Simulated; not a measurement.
Ionisation ladder of berkelium, from Bk2+ to Bk23+. Each ion is in the ground configuration listed by NIST, and IE = E(next ion) - E(this ion). All-electron calculation, scalar-relativistic Kohn-Sham, SCAN, spin-polarised, spherical densities, finite nucleus; open shells are filled with parallel spins first (spin-orbit coupling, left out, can overturn this in heavy ions); meta-GGA in the generalised Kohn-Sham scheme; Fermi nuclear charge, rms radius 5.82 fm (estimated from 0.836 A^(1/3) + 0.57 fm). Program: a radial shooting solver on a logarithmic mesh with Libxc functionals.

| species | configuration | E (hartree) | IE, Delta-SCF (eV) | -e(HOMO) (eV) | HOMO | IE, NIST (eV) | kind | error (eV) |
|---|---|---|---|---|---|---|---|---|
| Bk2+ | [Rn] 5f9 | -32052.3195 | 22.320 | 15.706 | 5f down | 21.6 | semi-emp. | +0.720 |
| Bk3+ | [Rn] 5f8 | -32051.4992 | 36.541 | 29.125 | 5f down | 36.0 | semi-emp. | +0.541 |
| Bk4+ | [Rn] 5f7 | -32050.1564 | 57.825 | 49.398 | 5f up | 56 | theory | +1.825 |
| Bk5+ | [Rn] 5f6 | -32048.0313 | 75.279 | 66.331 | 5f up | 70 | theory | +5.179 |
| Bk6+ | [Rn] 5f5 | -32045.2649 | 93.699 | 84.290 | 5f up | 90 | theory | +3.699 |
| Bk7+ | [Rn] 5f4 | -32041.8215 | 125.45 | 103.16 | 5f up | 114 | theory | +11.5 |
| Bk8+ | [Hg] 5f6 6p3 | -32037.2112 | 132.56 | 114.72 | 5f up | 130 | theory | +2.6 |
| Bk9+ | [Hg] 5f6 6p2 | -32032.3396 | 141.81 | 131.60 | 5f up | 147 | theory | -5.2 |
| Bk10+ | [Hg] 5f5 6p2 | -32027.1282 | 162.70 | 152.11 | 5f up | 171 | theory | -8.3 |
| Bk11+ | [Hg] 5f4 6p2 | -32021.1489 | 184.37 | 173.40 | 5f up | 195 | theory | -10.6 |
| Bk12+ | [Hg] 5f3 6p2 | -32014.3736 | 206.74 | 193.78 | 6p up | 218 | theory | -11.3 |
| Bk13+ | [Hg] 5f2 6p2 | -32006.7762 | 220.94 | 212.64 | 6p up | 240 | theory | -19.1 |
| Bk14+ | [Hg] 5f2 6p1 | -31998.6566 | 237.35 | 229.69 | 6p up | 259 | theory | -21.7 |
| Bk15+ | [Hg] 5f2 | -31989.9342 | 268.70 | 256.73 | 5f up | 279 | theory | -10.3 |
| Bk16+ | [Hg] 5f1 | -31980.0597 | 292.98 | 280.79 | 5f up | 303 | theory | -10.0 |
| Bk17+ | [Hg] | -31969.2929 | 342.96 | 334.53 | 6s | 339 | theory | +4.0 |
| Bk18+ | [Xe] 4f14 5d10 6s1 | -31956.6893 | 364.25 | 355.68 | 6s up | 361 | theory | +3.2 |
| Bk19+ | [Xe] 4f14 5d10 | -31943.3035 | 505.22 | 490.97 | 5d | 497 | theory | +8.2 |
| Bk20+ | [Xe] 4f14 5d9 | -31924.7371 | 534.63 | 520.27 | 5d down | 526 | theory | +8.6 |
| Bk21+ | [Xe] 4f14 5d8 | -31905.0897 | 564.30 | 549.83 | 5d down | 557 | theory | +7.3 |
| Bk22+ | [Xe] 4f14 5d7 | -31884.3521 | 594.20 | 579.65 | 5d down | 590 | theory | +4.2 |
| Bk23+ | [Xe] 4f14 5d6 | -31862.5157 | 624.20 | 609.66 | 5d down | 621 | theory | +3.2 |

Reference values: NIST Atomic Spectra Database (exp. = measured, semi-emp. = semi-empirical, theory = theoretical value adopted there). Errors are taken from the NIST values before rounding. The ionisation energy per charge of the ion left behind rises most, in proportion, at Bk19+ ([Xe] 4f14 5d10), from 19.171 to 25.261 eV. Open shells are spherical and high-spin; term and fine-structure splittings are not resolved. Spin-orbit splitting is averaged out at the scalar-relativistic level.

Cost: 23 timed runs behind this took 0.27 to 0.38 s of wall time each (median 0.3 s), on one thread (processor not recorded).
